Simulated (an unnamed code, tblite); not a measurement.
Cost and result up the ladder for SiHMe2(nBu) (C₆H₁₆Si) (23 atoms). The state is a singlet with charge 0. Geometry: PBE-D4/def2-SVP.

| atom | x (Å) | y (Å) | z (Å) |
| --- | --- | --- | --- |
| Si1 | 0.816 | -1.542 | 0.006 |
| H2 | 2.167 | -1.229 | 0.612 |
| C3 | 0.075 | -3.042 | 0.894 |
| H4 | -0.054 | -2.844 | 1.978 |
| H5 | 0.727 | -3.934 | 0.790 |
| H6 | -0.920 | -3.299 | 0.475 |
| C7 | 1.049 | -1.919 | -1.836 |
| H8 | 1.710 | -2.798 | -1.983 |
| H9 | 1.505 | -1.063 | -2.374 |
| H10 | 0.075 | -2.145 | -2.319 |
| C11 | -0.314 | -0.030 | 0.242 |
| C12 | 0.193 | 1.271 | -0.401 |
| C13 | -0.746 | 2.478 | -0.241 |
| C14 | -0.958 | 2.930 | 1.206 |
| H15 | -1.320 | -0.290 | -0.162 |
| H16 | -0.459 | 0.105 | 1.337 |
| H17 | 1.190 | 1.529 | 0.024 |
| H18 | 0.369 | 1.101 | -1.487 |
| H19 | -0.336 | 3.327 | -0.832 |
| H20 | -1.729 | 2.236 | -0.705 |
| H21 | -1.605 | 3.829 | 1.260 |
| H22 | -1.441 | 2.142 | 1.821 |
| H23 | 0.008 | 3.184 | 1.694 |

The unnamed code on 4 threads of Intel Xeon on a shared host; xTB runs through tblite. Times are rough, summed over both states, and most runs start from the orbitals of an earlier one. ωB97X-V/def2-TZVP serves as the yardstick here, not as an exact answer. The other state is a doublet.

The xTB rows come from tblite. HOMO above LUMO, or a gap near zero within one spin, warns that the state may not be the lowest or that an electron is smeared out.

Raw xTB energies of ions are shifted by several eV.

```
            level  functions  wall time
         GFN2-xTB         49          –
         GFN1-xTB         65          –
 PBE-D4/def2-TZVP        319       54 s
PBE0-D4/def2-TZVP        319    2.2 min
ωB97X-V/def2-TZVP        319    2.6 min
```

Problem. Estimate what each level gives for the vertical IE (eV).

Solution. 
```
            level  vertical IE (eV)  difference from ωB97X-V/def2-TZVP (eV)                                     remarks
         GFN2-xTB             13.04                                    3.08                                           –
         GFN1-xTB             13.98                                    4.01                                           –
 PBE-D4/def2-TZVP              9.33                                   -0.63  gap within one spin near zero (+1 doublet)
PBE0-D4/def2-TZVP              9.69                                   -0.27                                           –
ωB97X-V/def2-TZVP              9.96                                    0.00                                           –
```
